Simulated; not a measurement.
Species: Ra+. Configuration: [Rn] 7s0.75 7p0.25 (fractional occupations, a model configuration). Calculated with a radial shooting solver on a logarithmic mesh with Libxc functionals: scalar-relativistic Kohn-Sham, PBEsol, spin-polarised, spherical densities, finite nucleus; open shells are filled with parallel spins first (spin-orbit coupling, left out, can overturn this in heavy ions); Fermi nuclear charge, rms radius 5.7211 fm.

Local quantities along the radius. ELF = 1/(1 + alpha^2) is the electron localisation function; alpha = (tau - tau_W)/tau_unif compares the Pauli kinetic energy density with that of the uniform gas (summed over spins). tau is taken from the large components.

r (bohr)     ELF    alpha
0.0006727  1.000  0.01921
0.0009338  1.000  0.02115
0.001296   0.999  0.02415
0.001799   0.999  0.02893
0.002498   0.999  0.03690
0.003468   0.997  0.05110
0.004814   0.994  0.07874
0.006682   0.981   0.1389
0.009276   0.924   0.2862
0.01288    0.698   0.6571
0.01788    0.380    1.278
0.02482    0.388    1.256
0.03445    0.658   0.7214
0.04782    0.729   0.6091
0.06639    0.454    1.097
0.09216    0.412    1.194
0.1279     0.700   0.6545
0.1776     0.477    1.048
0.2465     0.390    1.252
0.3422     0.717   0.6276
0.4751     0.452    1.100
0.6648     0.446    1.114
0.9229     0.636   0.7558
1.281      0.365    1.320
1.778      0.607   0.8040
2.469      0.639   0.7516
3.427      0.205    1.968
4.758      0.434    1.143
6.604      0.330    1.424
9.168      0.027    5.961
12.73      0.001    43.70

On this mesh the ELF has minima near r = 0.021, 0.079, 0.21, 0.56, 1.3, 3.4 bohr, which separate the shells, and maxima near 0.041 (0.74), 0.13 (0.70), 0.34 (0.72), 0.92 (0.64), 2.1 (0.71), 5.6 (0.51).

The run behind this took 0.38 s of wall time on one thread (processor not recorded).
